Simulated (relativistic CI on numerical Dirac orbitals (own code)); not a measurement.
## Th⁷²⁺: computed level list

Method of calculation: Dirac-Coulomb-Breit CI, orbitals from a KLI potential per configuration, QED by a radiative potential, unscaled Slater integrals (own radial code, finite nucleus).

Configuration list (outside the closed core [Ne]): 3s2.3p6, 3s2.3p5.3d, 3s.3p6.3d, 3s2.3p5.4s, 3s2.3p5.4p, 3s2.3p5.4d, 3s2.3p5.4f, 3s.3p6.4s, 3p6.3d.4p, 3s.3p6.4p, 3s.3p6.4d, 3s.3p6.4f, 3s2.3p5.5s, 3s2.3p5.5p, 3s2.3p5.5d, 3s2.3p5.5f, 3s2.3p5.5g, 3s.3p6.5s, 3s.3p6.5p, 3s2.3p5.6s, 3s2.3p5.6p, 3s.3p6.5d, 3p6.3d2, 3p5.3d3, 3p5.3d2.4s, 3p5.3d2.4p, 3p5.3d2.4d, 3p5.3d2.4f, 3p6.3d.4s, 3p5.3d.4s2, 3p5.3d.4s.4p, 3p5.3d.4s.4d, 3p5.3d.4s.4f. Double excitations out of closed p, d and f shells are left out; levels of such configurations are missing from the list, as are those of other unlisted configurations, and high levels can miss mixing partners. These lack a partner that the ground configuration has and come out too high: 3s2.3p5.5s, 3s2.3p5.5p, 3s2.3p5.5d, 3s2.3p5.5f, 3s2.3p5.5g.

| No. | Configuration | Term | J | E (Ry) | % | Landé g | Lifetime (s) |
| --- | --- | --- | --- | --- | --- | --- | --- |
| 1 | 3s2.3p6 | 1S | 0 | 0.000 | 100 |  |  |
| 2 | 3s2.3p5.3d | 3P° | 0 | 22.565 | 100 |  |  |
| 3 | 3s2.3p5.3d | 3P° | 1 | 23.739 | 62 | 1.116 | 4.93e-11 |
| 4 | 3s2.3p5.3d | 3F° | 3 | 23.943 | 55 | 1.048 | 1.79e-01 |
| 5 | 3s2.3p5.3d | 3D° | 2 | 24.384 | 53 | 1.051 | 2.41e-04 |
| 6 | 3s2.3p5.3d | 3F° | 4 | 37.543 | 100 | 1.231 | 2.79e-08 |
| 7 | 3s2.3p5.3d | 1D° | 2 | 38.108 | 47 | 1.191 | 2.39e-08 |
| 8 | 3s2.3p5.3d | 3D° | 3 | 39.150 | 70 | 1.217 | 2.20e-08 |
| 9 | 3s2.3p5.3d | 1P° | 1 | 41.955 | 58 | 1.008 | 4.06e-13 |
| 10 | 3s2.3p5.3d | 3F° | 2 | 90.035 | 74 | 0.746 | 1.46e-10 |
| 11 | 3s2.3p5.3d | 3D° | 1 | 93.594 | 46 | 0.819 | 5.63e-14 |
| 12 | 3s2.3p5.3d | 3P° | 2 | 104.510 | 46 | 1.266 | 1.44e-10 |
| 13 | 3s2.3p5.3d | 3F° | 3 | 104.974 | 43 | 1.091 | 1.41e-10 |
| 14 | 3s.3p6.3d | 3D | 1 | 112.308 | 100 | 0.480 | 3.85e-14 |
| 15 | 3s.3p6.3d | 3D | 2 | 113.004 | 67 | 1.088 | 3.79e-14 |
| 16 | 3s.3p6.3d | 3D | 3 | 126.575 | 100 | 1.313 | 3.83e-14 |
| 17 | 3s.3p6.3d | 1D | 2 | 127.935 | 67 | 1.038 | 3.87e-14 |
| 18 | 3p6.3d2 | 3F | 2 | 226.175 | 71 | 0.764 |  |
| 19 | 3p6.3d2 | 3P | 0 | 228.614 | 65 |  |  |
| 20 | 3p6.3d2 | 3F | 3 | 240.065 | 100 | 1.064 |  |
| 21 | 3p6.3d2 | 3P | 2 | 241.113 | 50 | 1.154 |  |
| 22 | 3p6.3d2 | 1G | 4 | 241.397 | 75 | 1.042 |  |
| 23 | 3p6.3d2 | 3P | 1 | 241.655 | 100 | 1.483 |  |
| 24 | 3p5.3d3(2D) | 3D° | 2 | 249.134 | 28 | 1.066 |  |
| 25 | 3p5.3d3(4F) | 5D° | 1 | 249.782 | 24 | 1.021 |  |
| 26 | 3p5.3d3(2D) | 3P° | 0 | 250.056 | 50 |  |  |
| 27 | 3p5.3d3(2D) | 3F° | 3 | 250.094 | 26 | 1.044 |  |
| 28 | 3p6.3d2 | 3F | 4 | 254.735 | 75 | 1.170 |  |
| 29 | 3p6.3d2 | 1D | 2 | 255.670 | 48 | 1.190 |  |
| 30 | 3p6.3d2 | 1S | 0 | 258.066 | 65 |  |  |

Energies count from the lowest computed level; ° marks odd parity; lifetimes are radiative, by E1, M1, E2, M2, E3 decay to levels of this space only; some are left blank where a channel outside the calculation adds to the decay or the decay crosses a small, uncertain gap. Percentages are summed over parent terms; the parents shown are those of the largest component, closed shells are left out there.

The mean weight of the leading LS term, summed over parents, in these 30 levels is 65 %, and that of the leading jj configuration (from the same eigenvectors) 100 %, so jj coupling describes them better and the LS labels are nominal.

At this charge energies of transitions that change n are usually good to better than 1 %, and those within a shell (Δn = 0) to a few per cent.

LS names give the leading component of a level, which can be under half, so a name can repeat, a term be missing and a line seem to break the LS rules.

Run time: the calculation behind this took 6.9 s (wall time) on one thread of Intel Xeon Platinum 8375C (Ice Lake). The host was shared with other jobs.
